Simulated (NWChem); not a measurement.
System: C$_{2}$H$_{5}$NOSi; SMILES C[Si@@H]1N=CO1

The following NWChem deck was run.

```
start job
memory heap 200 mb stack 900 mb global 1100 mb
geometry units angstroms noautosym nocenter noautoz
  C     -0.050625    -1.955942     0.495977
  Si     0.051518    -0.377392    -0.464419
  N      1.119472     0.919965     0.116638
  C      0.013756     1.528545     0.348361
  O     -1.118928     0.835835     0.035352
  H     -0.058998    -1.751882     1.576478
  H      0.816011    -2.596552     0.267503
  H     -0.962556    -2.513746     0.231012
  H      0.016836    -0.592675    -1.935271
  H     -0.126988     2.538026     0.768627
end
basis spherical
  * library def2-svp
end
dft
  xc pbe0
  iterations 150
end
cosmo
  do_cosmo_smd true
  solvent water
end
task dft energy
```

Coordinates come from a PBE0/def2-SVP optimisation. Solvent: water.

Level: PBE0/def2-SVP with SMD (1 M gas to 1 M solution), gas-phase geometry. Reactions with the solvent are ignored.

**Question.** Give the results of this calculation. (PBE0/def2-SVP, SMD on the gas-phase geometry.) Quantities: solvation free energy (kcal/mol); cavity-dispersion-structure term (kcal/mol); dipole in solution (D).

**Answer.** 
```
Quantity                                     Result
-------------------------------------------  ------
solvation free energy (kcal/mol)               -5.1
cavity-dispersion-structure term (kcal/mol)     2.9
dipole in solution (D)                         2.54
```
